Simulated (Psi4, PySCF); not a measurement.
Interaction energy of CH3F ··· Br- (SMILES CF and [Br-]) (charge -1), singlet. Monomers: optimised at B3LYP-D3(BJ) (def2-TZVP), held rigid. Orientation: lowest of the rigid-body minima from ten starts at GFN2-xTB. R is the distance of the centres of mass, along which the second monomer moves.

Geometry at R = 3.98 Å (first 5 atoms: monomer A):
```
6

C     -0.0662     0.0084    -0.0021
F      1.3112    -0.1671     0.0415
H     -0.5003    -0.3852     0.9179
H     -0.4624    -0.5298    -0.8642
H     -0.2823     1.0737    -0.0931
Br    -3.2789     0.4175    -0.1037
```

Levels of theory: MP2/aug-cc-pVTZ = DF-MP2/aug-cc-pVTZ, frozen core, counterpoise-corrected (Psi4); SCS-MP2/aug-cc-pVTZ = DF-SCS-MP2/aug-cc-pVTZ, frozen core, counterpoise-corrected (Psi4); PBE0-D3(BJ)/def2-TZVPD, counterpoise-corrected (Psi4); SAPT0/jun-cc-pVDZ, frozen core (Psi4); RHF/LANL2DZ = PySCF with restricted Hartree-Fock/LANL2DZ, with its core potentials past Ne, no counterpoise correction.

Interaction energies in kcal/mol (negative: bound); R is the distance of the centres of mass, d the H4···Br6 distance.

```csv
R / Å,d / Å,MP2/aug-cc-pVTZ,SCS-MP2/aug-cc-pVTZ,PBE0-D3(BJ)/def2-TZVPD,SAPT0/jun-cc-pVDZ,RHF/LANL2DZ
3.35,2.48,5.68,7.72,5.06,6.62,10.16
3.56,2.68,-2.64,-1.20,-2.85,-1.94,-1.41
3.81,2.91,-6.89,-5.93,-6.89,-6.57,-7.69
3.98,3.07,-7.94,-7.20,-7.90,-7.83,-9.48
4.18,3.26,-8.21,-7.67,-8.17,-8.29,-10.23
4.37,3.44,-7.96,-7.57,-7.94,-8.18,-10.18
4.65,3.71,-7.25,-7.00,-7.25,-7.59,-9.46
4.96,4.00,-6.36,-6.20,-6.36,-6.79,-8.35
5.47,4.50,-5.07,-4.99,-5.05,-5.56,-6.58
6.15,5.16,-3.83,-3.81,-3.78,-4.33,-4.93
7.15,6.15,-2.71,-2.71,-2.65,-3.13,-3.55
8.49,7.47,-1.87,-1.87,-1.82,-2.19,-2.51
```

Lowest grid point: MP2/aug-cc-pVTZ -8.21 kcal/mol at R = 4.18 Å; SCS-MP2/aug-cc-pVTZ -7.67 kcal/mol at R = 4.18 Å; PBE0-D3(BJ)/def2-TZVPD -8.17 kcal/mol at R = 4.18 Å; SAPT0/jun-cc-pVDZ -8.29 kcal/mol at R = 4.18 Å; RHF/LANL2DZ -10.23 kcal/mol at R = 4.18 Å.
